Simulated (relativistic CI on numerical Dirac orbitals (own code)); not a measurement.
One change at a time: Th LXIII

Base calculation: Dirac-Coulomb-Breit CI, KLI orbitals optimised for each configuration, model QED, unscaled Slater integrals.

Configurations in the expansion (outside the closed core [Ne]): 3s2 3p6 3d10, 3s2 3p6 3d9 4s, 3s2 3p6 3d9 4p, 3s2 3p6 3d9 4d, 3s2 3p5 3d10 4s, 3s2 3p6 3d9 4f, 3s2 3p5 3d10 4p, 3s2 3p6 3d8 4s2, 3s2 3p5 3d10 4d, 3s2 3p6 3d8 4s 4p, 3s 3p6 3d10 4s, 3s2 3p6 3d9 5s, 3s2 3p5 3d10 4f, 3s2 3p6 3d8 4p2, 3s2 3p6 3d8 4s 4d, 3s2 3p6 3d9 5p, 3s2 3p5 3d9 4s2, 3s 3p6 3d10 4p, 3s2 3p6 3d8 4p 4d, 3s2 3p6 3d9 5d, 3s2 3p6 3d9 5f, 3s2 3p5 3d9 4s 4p, 3s2 3p6 3d9 5g, 3s2 3p6 3d8 4d2, 3s 3p6 3d10 4d, 3s2 3p5 3d9 4p2, 3s2 3p5 3d9 4s 4d, 3s2 3p4 3d10 4s2, 3s 3p6 3d9 4s2, 3s2 3p5 3d10 5s, 3s 3p6 3d10 4f, 3s2 3p6 3d9 6s, 3s2 3p5 3d9 4p 4d, 3s2 3p6 3d9 6p, 3s2 3p5 3d10 5p, 3s2 3p6 3d9 6d. Levels of other configurations are missing.

Variants: (1) valence Slater integrals scaled by 0.9; (2) configuration mixing switched off; (3) Breit term removed. Shifts of the energy above 3s2 3p6 3d10 1S_0, in eV, for the lowest level and the first level of each name with at least 55 % of one term (blank where a level changes its place among those of its configuration and J or its character, or is not in the variant):

| Level | Base | Δ(1) | Δ(2) | Δ(3) |
| --- | --- | --- | --- | --- |
| 3s2 3p6 3d10 1S_0 | 0.00 | 0.00 | 0.00 | 0.00 |
| 3s2 3p6 3d9 4s 3D_3 | 2559.45 | -0.06 | -0.95 | +2.19 |
| 3s2 3p6 3d9 4s 1D_2 | 2562.05 | -0.31 | -0.94 | +2.04 |
| 3s2 3p6 3d9 4s 3D_1 | 2729.97 | -0.09 | -1.02 | +4.96 |
| 3s2 3p6 3d9 4s 3D_2 | 2731.49 | -0.27 | -1.10 | +5.15 |
| 3s2 3p6 3d9 4p 3F°_2 | 2868.33 | 0.00 | -1.16 | +2.64 |
| 3s2 3p6 3d9 4p 3F°_4 | 2989.08 | +0.06 | -1.10 | +2.63 |
| 3s2 3p6 3d9 4p 1P°_1 | 2992.96 | -0.20 | -0.13 | +2.22 |
| 3s2 3p6 3d9 4p 3D°_3 | 2995.98 | -0.62 | -1.27 | +2.30 |
| 3s2 3p6 3d9 4p 3P°_0 | 3155.62 | +0.51 | -0.82 | +4.91 |
| 3s2 3p5 3d10 4s 3P°_2 | 3236.37 | -0.31 | -2.79 | +7.03 |
| 3s2 3p5 3d10 4s 1P°_1 | 3240.89 | -0.74 | -2.51 | +7.07 |
| 3s2 3p6 3d9 4d 1P_1 | 3246.46 | +0.52 | -0.48 | +4.61 |
| 3s2 3p6 3d9 4d 3G_5 | 3248.72 | +0.22 | -1.27 | +4.93 |
| 3s2 3p6 3d9 4d 3D_3 | 3254.26 | -0.26 | -1.12 | +4.35 |
| 3s2 3p6 3d9 4d 3F_4 | 3256.75 | -0.54 | -1.33 | +4.42 |
| 3s2 3p6 3d9 4d 3P_0 | 3285.40 | -2.01 | +0.28 | +3.92 |
| 3s2 3p6 3d9 4d 3G_3 | 3359.66 | +0.10 | -1.34 | +6.60 |
| 3s2 3p6 3d9 4d 3F_2 | 3366.04 | -0.34 | +0.32 | +5.85 |
| 3s2 3p6 3d9 4d 1S_0 | 3409.52 | -5.81 | +6.44 | +5.46 |
| 3s2 3p6 3d9 4f 3P°_0 | 3448.12 | +1.35 | -1.00 | +3.62 |
| 3s2 3p6 3d9 4f 3P°_1 | 3452.85 | +0.90 | -1.16 | +4.29 |

At this charge energies of transitions that change n are usually good to better than 1 %, and those within a shell (Δn = 0) to a few per cent.

Ionisation energy from the two ground configurations alone: base 6972.4 eV; Breit term removed 6979.07 eV. The NIST ASD value (theoretical) is 6972 eV.

LS names give the leading component of a level, which can be under half, so a name can repeat, a term be missing and a line seem to break the LS rules.

Run times: 4 timed runs behind this needed 1.9 to 3.9 s of wall time each, on one thread (processor not recorded).
